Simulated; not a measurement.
Reaction (substitution at a C–N bond): `CN[SiH](N)N` + `CC(N)S` → `CSC(C)N` + `N[SiH](N)N`

Isolated molecules relaxed with PBE0-D4/def2-TZVP; ΔE leaves out vibrations. CCSD(T)/CBS adds triple-zeta CCSD(T) − MP2 to the extrapolated MP2 energy (def2 sets, frozen cores). DFT in def2-TZVPP. One conformer a species, not always the lowest.

```
             level  ΔE (kJ/mol)
         r2SCAN-D4        -53.8
              PBE0        -49.3
SCS-MP2/def2-TZVPP        -48.1
    CCSD/CBS(def2)        -48.5
```

What does CCSD(T)/CBS give? (Estimate.)

The calculation gave: -50.5 kJ/mol. The listed levels differ from it by -3.3, 1.2, 2.4, 2.0 kJ/mol.

Largest T1 diagnostic among the species: 0.010.

In def2-TZVPP, CCSD(T) changes the Hartree–Fock value by −5.7 kJ/mol (the triples alone add −2.0 kJ/mol) and MP2 changes it by −11.3 kJ/mol.

CCSD(T)/CBS has its own doubt, a few kJ/mol and more with outer-core shells, so smaller differences from it don't rank the levels.

Wall times of runs on species here (11 to 14 atoms): PBE0-D4/def2-TZVPP single point (4 runs), 2.2 to 4.3 s each; CCSD(T)/def2-TZVPP single point (4 runs), 83 s to 7.8 min each. They ran on 2 to 4 threads of Arm Neoverse V1. The hosts were shared, and the program was a development build.
